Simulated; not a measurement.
A set of 12 reactions (ligand exchange), with CCSD(T)/CBS values in kJ/mol:

```tsv
reaction	ΔE
`O[SiH](F)F` + `C[SiH](N)O` → `C[Si@H](O)N[Si@@H](O)F` + H–F	68.3
`NC(=O)[SiH2]CCl` + NH₃ → `N[SiH2]CCl` + `NC=O`	-63.9
`[SiH3]O[Si]S` + CH₃SH → `CS[Si]O[SiH3]` + H₂S	-4.5
`C[O][Al]([F])[Cl]` + `C[SeH]` → `C[Se][Al]([F])[Cl]` + CH₃OH	13.7
`C[SiH2]BO[SiH3]` + HBr → `C[SiH2]BBr` + `O[SiH3]`	36.5
`SB(Cl)Cl` + CH₃OH → `COB(S)Cl` + HCl	-53.6
`C=C[SiH2][SiH2]Cl` + `F[Si](S)(Cl)Cl` → `F[Si](Cl)(Cl)S[SiH2]Cl` + `C=C[SiH3]`	-66.2
`C[SiH]([SiH3])[SiH3]` + H₂Se → `C[SiH]([SiH3])[SeH]` + SiH₄	-64.2
`[Cl][GaH][Cl]` + `[SiH3][SeH]` → `[SiH3][Se][GaH][Cl]` + HCl	2.5
`F[SiH2]C(Cl)Br` + CH₃OH → `CO[SiH2]F` + `ClCBr`	-113.5
`C[Si@H](O)[Si@H](O)F` + HCl → `O[Si@H](Cl)[Si@@H](O)F` + CH₄	-110.0
`[F][GeH2][CH2][GeH3]` + H₂S → `[F][GeH2][SH]` + `[CH3][GeH3]`	-49.8
```

Calculated with an electronic-structure code (gas phase, PBE0-D4/def2-TZVP geometries, no zero-point term in ΔE). CCSD(T)/CBS adds triple-zeta CCSD(T) − MP2 to the extrapolated MP2 energy (def2 sets, frozen cores). This one scheme is used for every species. Functionals use def2-TZVPP. For Br, Ga, Ge, Se outer-core shells are correlated without core-valence functions, which leaves a few kJ/mol of doubt a bond. Scalar relativity is left out up to krypton. One conformer a species, not always the lowest.

(1) Give the mean, mean absolute and largest difference (level minus CCSD(T)/CBS, kJ/mol) for: ωB97X-V, ωB97M-V, B2PLYP, PBE, r2SCAN, PBE0, HF/def2-TZVPP, SCS-MP2/def2-TZVPP, CCSD(T)/def2-TZVPP, MP2/def2-QZVPP, SCS-MP2/def2-QZVPP, HF/CBS(def2), MP2/CBS(def2), CCSD/CBS(def2). (An estimate is asked.)

The largest T1 diagnostic in the set is 0.016, for `NC=O` (customary mark 0.02).

CCSD(T)/CBS is a level of theory with its own doubt, and the functionals carry their triple-zeta basis error, so these figures describe this set and don't rank the functionals.

Answers

(1) Computed: 
```json
{"level": "ωB97X-V", "mean": "1.9", "mean absolute": "3.9", "largest": "10.1"}
{"level": "ωB97M-V", "mean": "0.7", "mean absolute": "3.0", "largest": "8.0"}
{"level": "B2PLYP", "mean": "1.4", "mean absolute": "5.5", "largest": "10.8"}
{"level": "PBE", "mean": "3.9", "mean absolute": "7.0", "largest": "15.2"}
{"level": "r2SCAN", "mean": "1.0", "mean absolute": "4.3", "largest": "-12.1"}
{"level": "PBE0", "mean": "2.4", "mean absolute": "5.0", "largest": "-11.7"}
{"level": "HF/def2-TZVPP", "mean": "0.2", "mean absolute": "13.7", "largest": "-26.7"}
{"level": "SCS-MP2/def2-TZVPP", "mean": "-0.2", "mean absolute": "4.0", "largest": "8.2"}
{"level": "CCSD(T)/def2-TZVPP", "mean": "1.5", "mean absolute": "2.5", "largest": "5.5"}
{"level": "MP2/def2-QZVPP", "mean": "-2.6", "mean absolute": "3.2", "largest": "-9.6"}
{"level": "SCS-MP2/def2-QZVPP", "mean": "-0.9", "mean absolute": "4.1", "largest": "-7.3"}
{"level": "HF/CBS(def2)", "mean": "0.4", "mean absolute": "14.6", "largest": "-28.4"}
{"level": "MP2/CBS(def2)", "mean": "-3.3", "mean absolute": "4.1", "largest": "-10.8"}
{"level": "CCSD/CBS(def2)", "mean": "0.4", "mean absolute": "2.0", "largest": "-4.0"}
```

Wall-clock times of runs on species here (2 to 15 atoms): PBE0-D4/def2-TZVPP single point (43 runs), 0.15 to 9 s each on 2 to 4 threads, plus one NVIDIA H100 GPU for 3 of the runs; wB97X-V/def2-TZVPP single point (43 runs), 0.4 to 20 s each on 2 to 4 threads, plus one NVIDIA H100 GPU for 3 of the runs; wB97M-V/def2-TZVPP single point (43 runs), 0.55 to 29 s each on 2 to 4 threads, plus one NVIDIA H100 GPU for 3 of the runs; CCSD(T)/def2-TZVPP single point (42 runs), 0.25 s to 6.8 min each on 2 to 4 threads, plus one NVIDIA H100 GPU for 9 of the runs; MP2/def2-QZVPP single point (29 runs), 3.8 to 36 s each on 2 to 4 threads, plus one NVIDIA H100 GPU for 6 of the runs; PBE0-D4/def2-TZVP vibrational analysis (33 runs), 1.2 s to 3.7 min each on 2 to 4 threads, plus one NVIDIA H100 GPU for 2 of the runs. They ran on various AMD EPYC, Arm Neoverse and Intel Xeon processors (where recorded). Some hosts and some GPUs were shared, so the times are rough. The program was a development build.
